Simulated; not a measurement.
Reactions of C2H9BOSSi (`CCB(S)O[SiH3]`).

Isolated molecules relaxed with PBE0-D4/def2-TZVP; ΔE leaves out vibrations. CBS: MP2 limit from def2 TZ/QZ plus the TZ coupled-cluster correction, frozen cores. This one scheme is used for every species, atoms too. Functionals use def2-TZVPP. B3LYP here is the variant with VWN-RPA as its local correlation; programs differ in this. Open shells (•) are unrestricted, without spin–orbit coupling. Spin–orbit coupling would lower the free atoms: a little for B, C, O, S, Si. def2 core potentials past Kr. For In, Sb outer-core shells are correlated without core-valence functions, so the limit isn't a true one: a few kJ/mol of doubt a bond, and 10 to 20 or more in all where bonds break to atoms. One conformer a species, not always the lowest.

```json
{"reaction": "`CCB(S)O[SiH3]` + `CCO` → `CCO[SiH3]` + `CCB(O)S`", "r2SCAN-D4 (kJ/mol)": "-4", "B2PLYP (kJ/mol)": "-5", "B3LYP-D4 (kJ/mol)": "-1", "CCSD(T)/CBS(def2) (kJ/mol)": "-2"}
{"reaction": "`CCB(S)O[SiH3]` + H₂ → `[SiH3]OBS` + `CC`", "r2SCAN-D4 (kJ/mol)": "-15", "B2PLYP (kJ/mol)": "-27", "B3LYP-D4 (kJ/mol)": "-20", "CCSD(T)/CBS(def2) (kJ/mol)": "-16"}
{"reaction": "`CCB(S)O[SiH3]` + `CC(O)CF` → `FB(S)O[SiH3]` + `CCCC(C)O`", "r2SCAN-D4 (kJ/mol)": "-168", "B2PLYP (kJ/mol)": "-171", "B3LYP-D4 (kJ/mol)": "-165", "CCSD(T)/CBS(def2) (kJ/mol)": "-172"}
{"reaction": "`CCB(S)O[SiH3]` + H₂S → `[SiH3]OB(S)S` + `CC`", "r2SCAN-D4 (kJ/mol)": "-67", "B2PLYP (kJ/mol)": "-66", "B3LYP-D4 (kJ/mol)": "-64", "CCSD(T)/CBS(def2) (kJ/mol)": "-61"}
{"reaction": "`CCB(S)O[SiH3]` + H₂O → `CCB(O)O[SiH3]` + H₂S", "r2SCAN-D4 (kJ/mol)": "-65", "B2PLYP (kJ/mol)": "-70", "B3LYP-D4 (kJ/mol)": "-66", "CCSD(T)/CBS(def2) (kJ/mol)": "-61"}
{"reaction": "`CCB(S)O[SiH3]` → `[CH2]` (triplet) + `CB(S)O[SiH3]`", "r2SCAN-D4 (kJ/mol)": "403", "B2PLYP (kJ/mol)": "416", "B3LYP-D4 (kJ/mol)": "419", "CCSD(T)/CBS(def2) (kJ/mol)": "428"}
{"reaction": "`CCB(S)O[SiH3]` + `CNCN` → `CNC(N)[SiH3]` + `CCB(O)S`", "r2SCAN-D4 (kJ/mol)": "105", "B2PLYP (kJ/mol)": "113", "B3LYP-D4 (kJ/mol)": "111", "CCSD(T)/CBS(def2) (kJ/mol)": "109"}
{"reaction": "`CCB(S)O[SiH3]` + `[NH2][In]([Cl])[Cl]` → `NB(S)O[SiH3]` + `C[CH2][In]([Cl])[Cl]`", "r2SCAN-D4 (kJ/mol)": "-81", "B2PLYP (kJ/mol)": "-82", "B3LYP-D4 (kJ/mol)": "-84", "CCSD(T)/CBS(def2) (kJ/mol)": "-77"}
{"reaction": "`CCB(S)O[SiH3]` → B• + 2 C• + 9 H• + O• + S• + Si•", "r2SCAN-D4 (kJ/mol)": "5681", "B2PLYP (kJ/mol)": "5597", "B3LYP-D4 (kJ/mol)": "5658", "CCSD(T)/CBS(def2) (kJ/mol)": "5655"}
{"reaction": "`CCB(S)O[SiH3]` + `S[CH2][SbH2]` → `[SiH3]OB(S)S` + `CC[CH2][SbH2]`", "r2SCAN-D4 (kJ/mol)": "-80", "B2PLYP (kJ/mol)": "-78", "B3LYP-D4 (kJ/mol)": "-76", "CCSD(T)/CBS(def2) (kJ/mol)": "-78"}
```

Largest T1 diagnostic: 0.014, for B•.

Wall-clock times of runs on species here (2 to 18 atoms): PBE0-D4/def2-TZVPP single point (23 runs), 0.05 to 22 s each on 2 to 4 threads, plus one NVIDIA H100 GPU for 3 of the runs; r2SCAN-D4/def2-TZVPP single point (23 runs), 0.2 to 30 s each on 2 to 4 threads, plus one NVIDIA H100 GPU for 3 of the runs; PBE0-D4/def2-TZVP relaxation (23 runs), 0.15 s to 2.2 min each on 2 to 4 threads, plus one NVIDIA H100 GPU for 6 of the runs; PBE0-D4/def2-TZVP vibrational analysis (17 runs), 0.15 s to 3.1 min each on 2 to 4 threads, plus one NVIDIA H100 GPU for 2 of the runs. They ran on various AMD EPYC, Arm Neoverse and Intel Xeon processors (where recorded). Some hosts and some GPUs were shared, and the program was a development build.
